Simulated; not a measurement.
The fluorine ion F3+, configuration [He] 2s2 3s2 (not the ground configuration).

Method: non-relativistic Kohn-Sham, BP86, spin-polarised, spherical densities, point nucleus; computed with a radial shooting solver on a logarithmic mesh with Libxc functionals.

Energy parts (eV):
part                     energy
total                 -2484.412
kinetic                2481.158
electron-nucleus      -5427.463
Hartree                 665.738
exchange-correlation   -203.845

Orbitals (lengths in bohr, moments of r in powers of bohr; <r^-3> diverges for s and p1/2):
| orbital | occ. | eigenvalue (eV) | <r^2> | <r^-3> |
|---|---|---|---|---|
| 1s | 2 | -786.0176 | 0.04154 | - |
| 2s | 2 | -116.4538 | 0.7833 | - |
| 2p | 0 | -100.1914 | 0.6713 | 14.96 |
| 3s | 2 | -34.7366 | 5.472 | - |
| 3d | 0 | -25.0784 | 5.111 | 0.3705 |

The highest occupied level is 3s at -34.737 eV. The configuration is held as typed, so some empty levels lie below it. The electron density at the nucleus is 472.1 e/bohr^3. Virial ratio -V/T = 2.00131. Summed over all electrons, <r^2> = 12.59 bohr^2, which gives a Langevin (diamagnetic) susceptibility term of -9.98 x 10^-6 cm^3/mol.

Time and hardware: the calculation behind this needed 0.12 s of wall time on one thread (processor not recorded).
